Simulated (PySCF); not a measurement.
Core levels of W(CO)6 (SMILES [O+]#[C-]->[W](<-[C-]#[O+])(<-[C-]#[O+])(<-[C-]#[O+])(<-[C-]#[O+])<-[C-]#[O+])

Geometry:
```csv
atom,x (Å),y (Å),z (Å)
W1,0.001,0.000,0.000
C2,-0.012,-0.004,2.072
O3,-0.019,-0.006,3.214
C4,0.011,0.004,-2.072
O5,0.017,0.007,-3.214
C6,2.073,0.008,0.005
O7,3.215,0.013,0.007
C8,-2.071,-0.009,-0.007
O9,-3.213,-0.014,-0.011
C10,-0.011,2.072,0.002
O11,-0.017,3.214,0.004
C12,0.011,-2.072,-0.001
O13,0.017,-3.214,-0.001
```

Calculated values (PySCF integrals, density fitting): core levels, PBE/pcJ-1 (dyall-v2z on W), isolated molecule, finite nuclei, PBE0-D3(BJ)/def2-SVP geometry.

Spinor energies are not binding energies: they lack relaxation and carry the functional's self-interaction error, while the splittings of deep shells compare well with spectra.

Q: List the spinor energies −ε of W1 between 25 eV and 9 keV with their spin–orbit splittings (two-component X2C with spin–orbit coupling (screened-nuclear two-electron part)).

A: 
```json
{"shell": "3s", "−ε (eV)": "2751.5", "splitting (eV)": ""}
{"shell": "3p1/2", "−ε (eV)": "2518.8", "splitting (eV)": "291.53"}
{"shell": "3p3/2", "−ε (eV)": "2227.3", "splitting (eV)": ""}
{"shell": "3d3/2", "−ε (eV)": "1836.1", "splitting (eV)": "63.16"}
{"shell": "3d5/2", "−ε (eV)": "1773.0", "splitting (eV)": ""}
{"shell": "4s", "−ε (eV)": "566.8", "splitting (eV)": ""}
{"shell": "4p1/2", "−ε (eV)": "470.3", "splitting (eV)": "67.65"}
{"shell": "4p3/2", "−ε (eV)": "402.7", "splitting (eV)": ""}
{"shell": "4d3/2", "−ε (eV)": "244.35", "splitting (eV)": "12.53"}
{"shell": "4d5/2", "−ε (eV)": "231.82", "splitting (eV)": ""}
{"shell": "4f5/2", "−ε (eV)": "33.48", "splitting (eV)": "2.20"}
{"shell": "4f7/2", "−ε (eV)": "31.28", "splitting (eV)": ""}
{"shell": "5s", "−ε (eV)": "77.92", "splitting (eV)": ""}
{"shell": "5p1/2", "−ε (eV)": "49.50", "splitting (eV)": "9.63"}
{"shell": "5p3/2", "−ε (eV)": "39.87", "splitting (eV)": ""}
```

Run time: the PBE/pcJ-1 W:dyall-v2z NMR shielding run behind this (13 atoms in its input) needed 1.9 min (wall time) on 2 threads of AMD EPYC 9R45, with a peak memory of 3.6 GiB. The host was shared with other jobs.
